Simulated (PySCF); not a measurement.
## Computed structure and properties of [At2]+

System: [At2]+ (doublet); start: template (D∞h). Method: PySCF 2.14.0, UKS r2SCAN, At def2-SVP with ECP60; non-relativistic Hamiltonian with scalar-relativistic core potentials where named; density fitting; no spin-orbit coupling.

Input of the relaxation:

```python
mol = gto.M(atom='''
At     0.00000     0.00000     1.50000
At     0.00000     0.00000    -1.50000''',
    basis={'At': 'def2-SVP'},
    ecp={'At': 'def2-SVP'},
    charge=1, spin=1)
mf = dft.UKS(mol, xc='R2SCAN')
mf.grids.atom_grid = (50, 194)
mf = mf.density_fit()  # fitting sets: At def2-universal-JKFIT
mf.conv_tol = 1e-08; mf.max_cycle = 55
mf.kernel(dm0)  # dm0: converged density of the start geometry
# quasi-Newton relaxation in Cartesian coordinates to a largest gradient under 0.00045 Eh/bohr, steps kept in the point group
```

Run from Python with OMP_NUM_THREADS=2; the lines above give its settings. Where DIIS fails, smearing, a level shift and second-order steps follow.
It took 6.8 s on 2 threads of Arm Neoverse V1, with other jobs on the host, from the converged density of the start.

Course of the relaxation:

| step | energy above end (eV) | largest force component within the symmetry (eV/Å) |
| --- | --- | --- |
| 0 | 0.1631 | 1.510 |
| 1 | 0.0186 | 0.594 |
| 2 | 0.0033 | 0.279 |
| 3 | 0.0000 | 0.032 |
| 4 | 0.0000 | 0.002 |

Relaxed geometry (D∞h):

```xyz
2

At    0.0000    0.0000    1.4040
At    0.0000    0.0000   -1.4040
```

| contact | Å |
| --- | --- |
| At2–At1 | 2.808 |

On the finer grid (75, 302):

The HOMO is -11.88 eV, the LUMO is -11.70 eV and the dipole about the centre of mass is 0.00 D. The spin squared is 0.752. The set of Mulliken populations of At1 outside the core potential is s 3.99, p 10.45, d 10.05 and the D3(BJ) dispersion energy (not in the energies) is -0.012 eV.

| atom | Mulliken (e) | Löwdin (e) | spin (e) |
| --- | --- | --- | --- |
| At1 | 0.50 | 0.50 | 0.50 |
| At2 | 0.50 | 0.50 | 0.50 |

No frequency check is given for this geometry.

One start shape was tried, so this needn't be the lowest isomer.

Open shells may have lower solutions than the one found.
